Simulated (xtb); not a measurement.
xtb input (GFN2-xTB):

```bash
xtb mol.xyz --gfn 2 --sp --chrg 1 --uhf 0
```
mol.xyz:
```
2

Ge    -0.00000000    -0.00000000    -0.04826073
H      0.00000000     0.00000000     1.54434333
```

End of the output:

```
         :::::::::::::::::::::::::::::::::::::::::::::::::::::
         ::                     SUMMARY                     ::
         :::::::::::::::::::::::::::::::::::::::::::::::::::::
         :: total energy              -1.905400306430 Eh    ::
         :: gradient norm              0.010298987570 Eh/a0 ::
         :: HOMO-LUMO gap              2.262954185860 eV    ::
         ::.................................................::
         :: SCC energy                -1.908279969811 Eh    ::
         :: -> isotropic ES            0.135626548771 Eh    ::
         :: -> anisotropic ES         -0.004881506738 Eh    ::
         :: -> anisotropic XC         -0.000407684353 Eh    ::
         :: -> dispersion             -0.000151308761 Eh    ::
         :: repulsion energy           0.002879663381 Eh    ::
         :: add. restraining           0.000000000000 Eh    ::
         :: total charge               1.000000000000 e     ::
         :::::::::::::::::::::::::::::::::::::::::::::::::::::

           -------------------------------------------------
          |                Property Printout                |
           -------------------------------------------------

    * Orbital Energies and Occupations

         #    Occupation            Energy/Eh            Energy/eV
      -------------------------------------------------------------
         1        2.0000           -1.0940356             -29.7702
         2        2.0000           -0.7419078             -20.1883 (HOMO)
         3                         -0.6587458             -17.9254 (LUMO)
         4                         -0.6587458             -17.9254
         5                         -0.5560924             -15.1320
         6                         -0.4796271             -13.0513
         7                         -0.4796271             -13.0513
         8                         -0.4694216             -12.7736
         9                         -0.4694216             -12.7736
        10                          0.2489347               6.7739
      -------------------------------------------------------------
                  HL-Gap            0.0831620 Eh            2.2630 eV
             Fermi-level           -0.7003268 Eh          -19.0569 eV

     #   Z          covCN         q      C6AA      α(0)
     1  32 Ge       0.903     0.805   262.428    34.648
     2   1 H        0.903     0.195     1.126     1.660

 Mol. C6AA /au·bohr⁶  :        296.659795
 Mol. C8AA /au·bohr⁸  :      25288.535428
 Mol. α(0) /au        :         36.308491

Wiberg/Mayer (AO) data.
largest (>0.10) Wiberg bond orders for each atom

 ---------------------------------------------------------------------------
     #   Z sym  total        # sym  WBO       # sym  WBO       # sym  WBO
 ---------------------------------------------------------------------------
     1  32 Ge   0.962 --     2 H    0.962
     2   1 H    0.962 --     1 Ge   0.962
Note: The following floating-point exceptions are signalling: IEEE_DENORMAL
normal termination of xtb
 ---------------------------------------------------------------------------

Topologies differ in total number of bonds
Writing topology from bond orders to xtbtopo.mol

molecular dipole:
                 x           y           z       tot (Debye)
 q only:        0.000       0.000       0.496
   full:       -0.000       0.000      -0.112       0.284
molecular quadrupole (traceless):
                xx          xy          yy          xz          yz          zz
 q only:       -0.834       0.000      -0.834       0.000       0.000       1.667
  q+dip:       -1.026       0.000      -1.026      -0.000       0.000       2.053
   full:        1.041       0.000       1.041      -0.000       0.000      -2.082

           -------------------------------------------------
          | TOTAL ENERGY               -1.905400306430 Eh   |
          | GRADIENT NORM               0.010298987570 Eh/α |
          | HOMO-LUMO GAP               2.262954185860 eV   |
           -------------------------------------------------

------------------------------------------------------------------------
------------------------------------------------------------------------
 total:
 SCF:
```
